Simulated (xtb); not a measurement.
bromine (Br2), singlet, at a GFN2-xTB geometry. Base run: GFN2-xTB run with xtb.

The xtb input:
```
$ xtb mol.xyz --gfn 2 --chrg 0 --uhf 0 --json

# file mol.xyz
2

Br    -0.00000000    -0.00000000    -1.14062493
Br     0.00000000     0.00000000     1.14062493
```

Variants of this job, named by their change:

| change | ΔE vs base (kcal/mol) | SCF cycles |
|---|---|---|
| base | 0.000 | 8 |
| charge = -1; multiplicity = 2 | -131.4 | 8 |
| charge = 2; multiplicity = 1 | 946.3 | 7 |
| charge = 0; multiplicity = 5 | 338.2 | 12 |
| charge = 0; multiplicity = 3 | 60.66 | 7 |
| charge = 1; multiplicity = 2 | 371.7 | 7 |
| charge = 1; multiplicity = 4 | 442.4 | 7 |

All states are at the same geometry, so the differences are vertical. In GFN-xTB differences between charges lack an empirical shift and aren't ionisation energies, and spin states lack spin polarisation.
